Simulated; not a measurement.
Q: These are the eigenvalues of the occupied orbitals of an atom or ion with whole-number occupations (eV). All-electron calculation, Dirac Kohn-Sham, PBEsol, spin-unpolarised, spherical densities, finite nucleus; Fermi nuclear charge, rms radius of each element as measured or else 0.836 A^(1/3) + 0.57 fm. Program: a radial shooting solver on a logarithmic mesh with Libxc functionals.

orbital  eigenvalue
1s1/2     -112608.8
2s1/2     -20959.40
2p1/2     -20225.02
2p3/2     -16602.07
3s1/2     -5283.271
3p1/2     -4944.831
3p3/2     -4112.679
3d3/2     -3566.501
3d5/2     -3396.592
4s1/2     -1348.089
4p1/2     -1195.324
4p3/2     -979.4749
4d3/2     -733.3509
4d5/2     -693.5147
4f5/2     -370.3383
4f7/2     -360.0651
5s1/2     -309.8162
5p1/2     -250.8356
5p3/2     -200.2637
5d3/2     -113.2887
5d5/2     -105.7399
6s1/2      -58.3564
6p1/2      -40.6735
6p3/2      -31.5111
6d3/2      -11.0920
7s1/2      -10.7486

Which element is it, and in what charge state? The configuration may be excited. Open shells, if any, fill j = l - 1/2 first.

A: Z = 91, protactinium, charge +1: Pa+ in [Rn] 6d2 7s2. The list shows which subshells hold electrons but not how many an open one holds; the 1s level, -4138.3 hartree, gives Z - s = 91.0 by -(Z - s)^2/2, which with screening and relativity narrows Z to a few neighbours, and the depths of the outer levels then fix element, charge and occupations together.

Cost: the calculation behind this took 0.25 s of wall time on one thread (processor not recorded).
